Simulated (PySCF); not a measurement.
A survey of $^{29}$Si NMR shifts

[PySCF 2.14.0 with density-fitted response routines: shielding tensors at PBE0/pcSseg-1 (GIAO); coordinates at the GFN2-xTB level; fast rotation and ring inversion assumed for equivalent nuclei; no solvent; non-relativistic; single conformer]

Shieldings were converted by a linear fit to measured shifts: $^{29}$Si: δ = 279.94 − 0.822σ (rms 8.9 ppm, 72 shifts, 25.8 ppm with the 6 outliers that the fit left out vs TMS, solution or neat liquid). A few per cent of atoms miss by over 2 rms, more outside the fitted compound classes.

Question: Give the $^{29}$Si shifts of `C=CC(=C)[Si@H](O)[SiH2]NC`, `C#C[Si@H](C#N)[SiH2]C(Cl)Cl`, `C[SiH2]F`, `CCNC(=O)[C@H]1C[SiH2][SiH2]1`, `FC[SiH3]`, `C=CO[Si@@](O)([SiH3])OC(C)=O`, `CO[SiH2]/C=C(\C)[SiH2]Cl`.

Answer: 
```json
{"compound": "[CH2:1]=[CH:2][C:3](=[CH2:4])[Si@H:5]([OH:6])[SiH2:7][NH:8][CH3:9]", "environment": "Si5: silicon bonded to C, O, Si, H", "δ (ppm)": "-17.0"}
{"compound": "[CH2:1]=[CH:2][C:3](=[CH2:4])[Si@H:5]([OH:6])[SiH2:7][NH:8][CH3:9]", "environment": "Si7: silicon bonded to N, Si, 2 H", "δ (ppm)": "-52.1"}
{"compound": "[CH:1]#[C:2][Si@H:3]([C:4]#[N:5])[SiH2:6][CH:7]([Cl:8])[Cl:9]", "environment": "Si6: silicon bonded to C, Si, 2 H", "δ (ppm)": "-42.9"}
{"compound": "[CH:1]#[C:2][Si@H:3]([C:4]#[N:5])[SiH2:6][CH:7]([Cl:8])[Cl:9]", "environment": "Si3: silicon bonded to 2 C, Si, H", "δ (ppm)": "-85.1"}
{"compound": "C[SiH2]F", "environment": "silicon bonded to C, F, 2 H", "δ (ppm)": "0.4"}
{"compound": "[CH3:1][CH2:2][NH:3][C:4](=[O:5])[C@H:6]1[CH2:7][SiH2:8][SiH2:9]1", "environment": "Si9: silicon bonded to C, Si, 2 H, in a 4-membered ring", "δ (ppm)": "-36.4"}
{"compound": "[CH3:1][CH2:2][NH:3][C:4](=[O:5])[C@H:6]1[CH2:7][SiH2:8][SiH2:9]1", "environment": "Si8: silicon bonded to C, Si, 2 H, in a 4-membered ring", "δ (ppm)": "-47.3"}
{"compound": "FC[SiH3]", "environment": "silicon bonded to C, 3 H", "δ (ppm)": "-69.7"}
{"compound": "[CH2:1]=[CH:2][O:3][Si@@:4]([OH:5])([SiH3:6])[O:7][C:8]([CH3:9])=[O:10]", "environment": "Si4: silicon bonded to 3 O, Si", "δ (ppm)": "-34.7"}
{"compound": "[CH2:1]=[CH:2][O:3][Si@@:4]([OH:5])([SiH3:6])[O:7][C:8]([CH3:9])=[O:10]", "environment": "Si6: silicon bonded to Si, 3 H", "δ (ppm)": "-111.1"}
{"compound": "[CH3:1][O:2][SiH2:3]/[CH:4]=[C:5](\\[CH3:6])[SiH2:7][Cl:8]", "environment": "Si7: silicon bonded to C, Cl, 2 H", "δ (ppm)": "-20.9"}
{"compound": "[CH3:1][O:2][SiH2:3]/[CH:4]=[C:5](\\[CH3:6])[SiH2:7][Cl:8]", "environment": "Si3: silicon bonded to C, O, 2 H", "δ (ppm)": "-36.3"}
```

Question: Match the shifts -0.5, -36.3, -69.7 ppm to `C=C(C=O)[SiH2]OC(C)=S`, `O=C/C=C/[Si@H]1OCCS1`, `FC[SiH3]`.

Answer: -0.5: O=C/C=C/[Si@H]1OCCS1 (silicon bonded to C, O, S, H, in a 5-membered ring); -36.3: C=C(C=O)[SiH2]OC(C)=S (silicon bonded to C, O, 2 H); -69.7: FC[SiH3] (silicon bonded to C, 3 H).

Timing: 10 timed runs behind this (PBE0/pcSseg-1 NMR shielding; inputs of 8 to 22 atoms) took 3.9 s to 2 min of wall time each (median 52 s), on one thread of various AMD EPYC and Arm Neoverse processors (where recorded). Some hosts were shared, so the times are rough.
